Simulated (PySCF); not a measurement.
C2H9AlO2 (SMILES COC.[OH][AlH2]), singlet, geometry from GFN2-xTB (such geometries of metal compounds can be far from the true shape).

Input for PySCF:
```python
from pyscf import gto, scf
from pyscf.prop import polarizability

mol = gto.Mole()
mol.atom = '''
    Al   -0.69386615    0.68673956    0.75396072
    H    -0.10625638    0.33796241    2.15248280
    H    -2.13102819    0.18587813    0.42762060
    O    -0.19140499    2.08897003    0.04049712
    H     0.02022885    2.95183984   -0.28401528
    C     1.16108399   -0.58331283   -1.31153516
    O     0.25313495   -0.65848512   -0.23908883
    C    -0.01774288   -1.96861864    0.19440464
    H     0.77224232   -1.11093576   -2.18822891
    H     1.27841191    0.47305516   -1.54240533
    H     2.12992990   -1.00895739   -1.03164229
    H     0.89378340   -2.45853715    0.54896113
    H    -0.46558734   -2.56064194   -0.60905933
    H    -0.72535083   -1.86956799    1.01631411
'''
mol.basis = '6-31g'
mol.verbose = 4
mol.build()

mf = scf.RHF(mol)
mf.kernel()
alpha = mf.Polarizability().polarizability()[2, 2]
print('alpha_zz =', alpha)
```

### Question
Estimate the HOMO-LUMO gap that PySCF with HF/6-31G, polarisability returns for this input.

### Answer
14.07 eV

### Question
What HOMO energy does HF/6-31G, polarisability give?

### Answer
-9.81 eV

### Question
What dipole moment does HF/6-31G, polarisability give?

### Answer
5.24 D

### Question
What is the computed Mulliken (on the basis functions themselves) charges in atom order (HF/6-31G, polarisability)?

### Answer
Al1 1.37, H2 -0.36, H3 -0.36, O4 -1.17, H5 0.44, C6 -0.11, O7 -0.85, C8 -0.11, H9 0.17, H10 0.22, H11 0.17, H12 0.18, H13 0.18, H14 0.22

### Question
What is the computed polarisability along z (HF/6-31G, polarisability)?

### Answer
41.8 bohr³

### Question
What is the computed nuclear repulsion energy (HF/6-31G, polarisability)?

### Answer
251.0234 Eh
